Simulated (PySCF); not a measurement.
Geometry (Å), X unknown:
```tsv
atom	x	y	z
X1	-0.53	0.00	-0.53
Si2	-0.40	-0.01	1.97
H3	0.16	-1.30	2.49
H4	-1.75	0.16	2.60
H5	0.48	1.08	2.49
C6	-0.35	0.01	-2.46
O7	-0.22	0.02	-3.60
Si8	1.97	0.01	-0.36
H9	2.49	1.26	0.28
H10	2.63	-0.10	-1.70
H11	2.48	-1.14	0.46
C12	-2.46	0.00	-0.38
O13	-3.60	0.00	-0.27
C14	-0.31	1.90	-0.30
O15	-0.16	3.02	-0.13
C16	-0.31	-1.90	-0.33
O17	-0.14	-3.02	-0.17
```

Total charge 0, multiplicity 1, PBE0-D3(BJ)/def2-SVP geometry.

GIAO shieldings of the other atoms, PBE0, x2c-TZVPall-2c with free s on X and pcSseg-1 elsewhere, two-component X2C with screened spin–orbit coupling, gas phase (PySCF).

```json
{"atoms": "Si2/Si8", "spin-free (ppm)": "427.2", "with spin–orbit (ppm)": "453.7"}
{"atoms": "O7/O13", "spin-free (ppm)": "-89.3", "with spin–orbit (ppm)": "-88.5"}
{"atoms": "O15/O17", "spin-free (ppm)": "-87.3", "with spin–orbit (ppm)": "-86.4"}
{"atoms": "C6/C12", "spin-free (ppm)": "-31.3", "with spin–orbit (ppm)": "-19.9"}
{"atoms": "C14/C16", "spin-free (ppm)": "-34.4", "with spin–orbit (ppm)": "-23.6"}
{"atoms": "H3/H4/H5/H9/H10/H11", "spin-free (ppm)": "27.54", "with spin–orbit (ppm)": "27.68"}
```

The difference holds spin–orbit coupling and the nuclei's own spin-dependent field terms, which count from fluorine on.

Problem. What is X, and roughly what is its own shielding with spin–orbit coupling?

Solution. X is ruthenium (Ru); σ = 1437 ppm at X1. The compound is cis-Ru(SiH3)2(CO)4 (SMILES [O+]#[C-]->[Ru]([SiH3])([SiH3])(<-[C-]#[O+])(<-[C-]#[O+])<-[C-]#[O+]).

Timing: of two timed runs behind this (inputs of 17 atoms), the shorter took 5.2 min of wall time and the longer 19 min, on one thread of Arm Neoverse V1. The hosts were shared with other jobs.
